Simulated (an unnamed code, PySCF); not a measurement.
Species: CF, charge 1, multiplicity 1. 
Geometry from a B3LYP-D3(BJ)/def2-TZVP (unnamed code) optimisation:
```xyz
2

C      0.0000     0.0000    -0.6936
F      0.0000     0.0000     0.4624
```
Charge +1, spin multiplicity 1.

Total electronic energies in hartree. Correlated levels leave the core frozen; radicals and triplets are spin-unrestricted; no spin-orbit term is included. Non-relativistic unless marked X2C. CBS(X,Y): correlation extrapolated as X^-3; Hartree-Fock from the larger set (for Q and 5 zeta extrapolated as (X+1)exp(-9√X)).

| level | program | energy (Eh) |
|---|---|---|
| HF/CBS(cc-pVQZ,cc-pV5Z) | unnamed code | -136.9141 |
| revPBE-D3(BJ)/def2-TZVPD | unnamed code + dftd3 | -137.46038 |
| revPBE-D4/def2-TZVPD | unnamed code + dftd4 | -137.46038 |
| BP86-D4/def2-TZVPD | PySCF + dftd4 | -137.49264 |
| TPSSh-D3(BJ)/def2-TZVPD | PySCF + dftd3 | -137.49658 |
| r2SCANh/def2-TZVPD | unnamed code | -137.42134 |
| r2SCAN0/def2-TZVPD | unnamed code | -137.40965 |
| HSE06-D4/def2-TZVPD | unnamed code + dftd4 | -137.34709 |
| B2PLYP-D4/def2-TZVPD | unnamed code + dftd4 | -137.41925 |
| MP2/def2-SVPD | unnamed code | -137.01282 |
| MP2/def2-TZVPPD | unnamed code | -137.25439 |
| MP2/cc-pVQZ | unnamed code | -137.28867 |
| SCS-MP2/def2-SVP | unnamed code | -136.99417 |
| SCS-MP2/def2-QZVPP | unnamed code | -137.28592 |
| CCSD/cc-pVDZ | unnamed code | -137.14519 |
| CCSD/def2-TZVPP | unnamed code | -137.26545 |
| CCSD/CBS(aug-cc-pVTZ,aug-cc-pVQZ) | unnamed code | -137.3160 |
| CCSD(T)/STO-3G | unnamed code | -135.15046 |
| CCSD(T)/cc-pVDZ | unnamed code | -137.15451 |
| CCSD(T)/cc-pwCVTZ | unnamed code | -137.28533 |
| CCSD(T)/def2-TZVPP | unnamed code | -137.27956 |
| X2C-CCSD(T)/cc-pVTZ-DK | unnamed code | -137.37740 |
| CCSD(T)/CBS(cc-pVQZ,cc-pV5Z) | unnamed code | -137.3361 |

Totals of different functionals don't rank their quality; only differences between species are comparable.
